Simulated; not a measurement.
Isolated molecules relaxed with PBE0-D4/def2-TZVP; ΔE leaves out vibrations. CCSD(T)/CBS is the MP2 limit (def2-TZVPP, def2-QZVPP) plus CCSD(T) − MP2 in def2-TZVPP, frozen cores. This one scheme is used for every species. Functionals use def2-TZVPP. For As outer-core shells are correlated without core-valence functions, which leaves a few kJ/mol of doubt a bond. Scalar relativity is left out up to krypton. Each species was taken in one conformer, which may not be the lowest.

`CN[AsH]N` + H₂O → `CN[AsH]O` + NH₃  (formal hydrolysis of the As–N bond)

```json
{"level": "r2SCAN-D4", "ΔE (kJ/mol)": "-39.5"}
{"level": "HF/def2-TZVPP", "ΔE (kJ/mol)": "-36.6"}
{"level": "MP2/def2-QZVPP", "ΔE (kJ/mol)": "-34.5"}
{"level": "CCSD/CBS(def2)", "ΔE (kJ/mol)": "-33.2"}
```

Question: What does CCSD(T)/CBS give? (An estimate is asked.)

Answer: the program gave: -33.9 kJ/mol. The listed levels differ from it by -5.6, -2.7, -0.6, 0.7 kJ/mol.

Largest T1 diagnostic among the species: 0.012.

From PBE to PBE0 (25 % exact exchange), in def2-TZVPP and without D4, ΔE moves by +3.7 kJ/mol.

CCSD(T)/CBS has its own doubt, a few kJ/mol and more with outer-core shells, so smaller differences from it don't rank the levels.

Wall-clock times of runs on species here (3 to 11 atoms): PBE0-D4/def2-TZVPP single point (4 runs), 0.2 to 4.1 s each; CCSD(T)/def2-TZVPP single point (4 runs), 0.3 s to 3.7 min each. They ran on 2 to 4 threads of various AMD EPYC and Arm Neoverse processors (where recorded). Some hosts were shared, so the times are rough. The program was a development build.
